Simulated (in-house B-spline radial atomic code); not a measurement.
Orbital energies and mean radii along the 34-electron series, configuration 1s2 2s2 2p6 3s2 3p6 3d10 4s2 4p1/2(2) 4p3/2(2). The effective charge is n√(-2ε), a non-relativistic measure. Computed with an all-electron radial atomic-structure program (B-spline basis): Dirac-Hartree-Fock, jj configuration that fills j = l - 1/2 first, finite nuclei.

```
  ion    Z  energy of 4p3/2 (Eh)  mean radius of 4p3/2 (bohr)  energy of 3d5/2 (Eh)  mean radius of 3d5/2 (bohr)  effective charge of 4p3/2
At51+   85               -109.45                      0.34383               -200.08                      0.15091                     59.182
Rn52+   86               -113.33                      0.33834               -206.85                      0.14871                     60.221
Fr53+   87               -117.27                      0.33301               -213.72                      0.14658                      61.26
Ra54+   88               -121.29                      0.32784               -220.71                      0.14451                     62.299
Ac55+   89               -125.37                      0.32282               -227.81                       0.1425                     63.339
Th56+   90                     ?                            ?                     ?                            ?                          ?
Pa57+   91               -133.75                      0.31319               -242.34                      0.13863                     65.421
 U58+   92                     ?                            ?                     ?                            ?                          ?
Np59+   93                -142.4                      0.30409               -257.32                      0.13496                     67.505
Pu60+   94               -146.84                      0.29972               -264.97                       0.1332                     68.548
Am61+   95               -151.34                      0.29547               -272.74                      0.13148                     69.591
Cm62+   96               -155.92                      0.29133               -280.61                       0.1298                     70.635
Bk63+   97               -160.56                      0.28729                -288.6                      0.12816                      71.68
Cf64+   98               -165.28                      0.28336               -296.69                      0.12657                     72.726
Es65+   99               -170.07                      0.27952                -304.9                      0.12501                     73.772
Fm66+  100                     ?                            ?                     ?                            ?                          ?
Md67+  101               -179.87                      0.27213               -321.65                      0.12201                     75.867
```

(1) Fill in the row of Th56+.

(2) Fill in the row of U58+.

(3) Fill in the row of Fm66+.

(4) How does the screening of 4p3/2 change?

## Answers

(1) energy of 4p3/2 (Eh): -129.52; mean radius of 4p3/2 (bohr): 0.31794; energy of 3d5/2 (Eh): -235.02; mean radius of 3d5/2 (bohr): 0.14054; effective charge of 4p3/2: 64.38.

(2) energy of 4p3/2 (Eh): -138.04; mean radius of 4p3/2 (bohr): 0.30858; energy of 3d5/2 (Eh): -249.78; mean radius of 3d5/2 (bohr): 0.13677; effective charge of 4p3/2: 66.462.

(3) energy of 4p3/2 (Eh): -174.93; mean radius of 4p3/2 (bohr): 0.27578; energy of 3d5/2 (Eh): -313.22; mean radius of 3d5/2 (bohr): 0.12349; effective charge of 4p3/2: 74.819.

(4) Z less the effective charge goes from 25.82 at Z = 85 to 25.13 at Z = 101; as the effective charge is taken from the energy by the non-relativistic formula, relativistic binding enters this too.

Run times: 17 timed runs behind this took 0.31 to 1 s of wall time each (median 0.49 s), on one thread (processor not recorded).
